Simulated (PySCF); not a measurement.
From one molecule to another.

First species: C4H5F3OSi.
Cartesian coordinates in Å at the GFN2-xTB level; atoms count from 1:
```
atom  x, y, z in Å
O1    -1.264    2.059   -0.758
C2    -0.340    1.488   -0.237
C3    -0.328    0.021   -0.178
Si4   -1.899   -0.680   -1.001
C5     0.649   -0.696    0.373
C6     1.877   -0.116    1.014
F7     1.594    0.689    2.055
F8     2.688   -1.073    1.484
F9     2.613    0.621    0.161
H10    0.504    2.043    0.202
H11   -1.884   -0.261   -2.397
H12   -3.044   -0.183   -0.248
H13   -1.787   -2.137   -0.888
H14    0.619   -1.776    0.394
```

Second species: C5HN.
SMILES: `C#CC#CC#N`

Levels: CAM-B3LYP/def2-SVPD for dipole moment, HOMO energy, LUMO energy, HOMO–LUMO gap, static isotropic polarisability and electronic spatial extent ⟨r²⟩ about the centre of nuclear charge; TDDFT CAM-B3LYP/def2-SVPD for lowest singlet excitation; TDA CAM-B3LYP/def2-SVPD for lowest triplet excitation (Tamm–Dancoff); GFN2-xTB for smallest rotational constant. Geometries: GFN2-xTB. Each structure is a single optimised conformer of the isolated species, non-relativistic unless stated. Electronic properties by PySCF.

Dipoles, sizes and rotational constants follow the conformer. The torsions of the flexible species, by atom-mapped SMILES:
- `[O:1]=[CH:2]/[C:3]([SiH3:4])=[CH:5]\[C:6]([F:7])([F:8])[F:9]`: O1–C2–C3–Si4 0°, C3–C5–C6–F7 60°

Values for the first species:

| Property | Result |
| --- | --- |
| Dipole moment | 2.10 D |
| HOMO energy | -9.69 eV |
| LUMO energy | -1.75 eV |
| HOMO–LUMO gap | 7.94 eV |
| Lowest singlet excitation | 3.58 eV |
| Lowest triplet excitation (Tamm–Dancoff) | 3.06 eV |
| Static isotropic polarisability | 80.3 au |
| Electronic spatial extent ⟨r²⟩ about the centre of nuclear charge | 1621 bohr² |
| Smallest rotational constant | 0.667 GHz |

Problem. Estimate the same properties for the second species, and the change in each.

Solution. 
```csv
property,first,second,second less first
dipole moment,2.10 D,4.67 D,+2.57 D
HOMO energy,-9.69 eV,-9.51 eV,+0.18 eV
LUMO energy,-1.75 eV,-1.41 eV,+0.34 eV
HOMO–LUMO gap,7.94 eV,8.10 eV,+0.16 eV
lowest singlet excitation,3.58 eV,4.02 eV,+0.44 eV
lowest triplet excitation (Tamm–Dancoff),3.06 eV,3.25 eV,+0.19 eV
static isotropic polarisability,80.3 au,71.3 au,-9.0 au
electronic spatial extent ⟨r²⟩ about the centre of nuclear charge,1621 bohr²,776 bohr²,-845 bohr²
smallest rotational constant,0.667 GHz,1.348 GHz,+0.681 GHz
```

On the first: The polarisability is 11.91 Å³ as a volume (1 au = 0.148185 Å³), or 1.03 au for each of the 78 electrons. No computed singlet falls in the visible range (750 to 380 nm, 1.65 to 3.26 eV); S1 lies 0.32 eV above its blue end.

On the second: The dipole equals about 15.6 × 10⁻³⁰ C·m (1 D = 3.33564 × 10⁻³⁰ C·m). The vertical singlet–triplet gap S1 − T1 is 0.77 eV (TDDFT singlet less Tamm–Dancoff triplet).

Timing: of two timed runs behind this (TDDFT CAM-B3LYP/def2-SVPD; inputs of 7 to 14 atoms), the shorter took 8.8 s of wall time and the longer 2.7 min, on one thread of Intel Xeon at 2.5 GHz (where recorded). Some hosts were shared with other jobs.
